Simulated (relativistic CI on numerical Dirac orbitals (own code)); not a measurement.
**Sensitivity of the levels of Bh6+ to α and to the nuclear radius**

These numbers are calculated, not measured: Dirac-Coulomb-Breit CI, orbitals from a KLI potential per configuration, derivatives by finite differences, unscaled Slater integrals, QED left out (own radial code, finite nucleus).

CI space (outside the closed core [Xe] 4f14 5d10 6s2): 5f14.6p6.6d, 5f14.6p6.7s, 5f14.6p6.6f, 5f14.6p6.7p, 5f14.6p5.6d2, 5f14.6p6.7d, 5f13.6p6.6d2. Double excitations out of closed p, d and f shells are left out; levels of such configurations are missing from the list, as are those of other unlisted configurations, and high levels can miss mixing partners.

With x = (α/α₀)² − 1 an excitation energy changes as ω = ω₀ + qx; K = 2q/ω₀ is the relative enhancement. Terms are leading LS components, so labels can repeat. The field-shift factor is F = δν/δ⟨r²⟩ for the transition from the lowest level.

Lowest level 5f14.6p6.6d 2D_3/2.

```
                Level  ω₀ (cm⁻¹)  q (cm⁻¹)        K  F (GHz/fm²)
   5f14.6p6.6d 2D_5/2      18589     13570     1.46         24.1
   5f14.6p6.7s 2S_1/2      56786   -141100    -4.97          915
  5f14.6p6.7p 2P°_1/2     132632   -112800     -1.7          232
  5f14.6p6.7p 2P°_3/2     185271    -23530   -0.254          103
  5f14.6p6.6f 2F°_5/2     265702     -6836  -0.0515          109
  5f14.6p6.6f 2F°_7/2     268119     -6348  -0.0474          111
   5f14.6p6.7d 2D_3/2     283844    -18330   -0.129          103
 5f14.6p5.6d2 4D°_1/2     286044     14770    0.103          107
 5f14.6p5.6d2 4D°_3/2     286321    -21600   -0.151          130
 5f13.6p6.6d2 4F°_7/2     288279   -125100   -0.868          203
 5f13.6p6.6d2 4D°_5/2     289146   -119900    -0.83          204
 5f13.6p6.6d2 4P°_3/2     289819    -87820   -0.606          179
   5f14.6p6.7d 2D_5/2     290798    -11530  -0.0793          104
 5f14.6p5.6d2 4F°_5/2     293929     187.9  0.00128          119
5f13.6p6.6d2 2I°_11/2     294188   -139100   -0.946          212
 5f13.6p6.6d2 4H°_9/2     295269   -135000   -0.914          210
 5f14.6p5.6d2 4D°_5/2     300317    -22960   -0.153          159
 5f14.6p5.6d2 4G°_7/2     301224    -12910  -0.0857          126
 5f13.6p6.6d2 4F°_9/2     303475    -84490   -0.557          205
 5f13.6p6.6d2 4P°_1/2     304626   -101100   -0.664          217
 5f14.6p5.6d2 4D°_7/2     305996    -26810   -0.175          164
 5f13.6p6.6d2 4F°_3/2     308120    -92630   -0.601          209
 5f13.6p6.6d2 2G°_7/2     310164   -119300   -0.769          227
```

At this charge configurations can still be misplaced by up to about 7 % of their energy. Levels and lines within the n = 5 or 6 shells can be off by up to 10 % or somewhat more, and those that change n by about 2 %, since core polarisation is missing. Levels that differ in their count of f electrons can be misplaced by several ten thousand cm⁻¹, since the correlation energy of f electrons is missing or only estimated; rates across such gaps can be off by orders of magnitude.
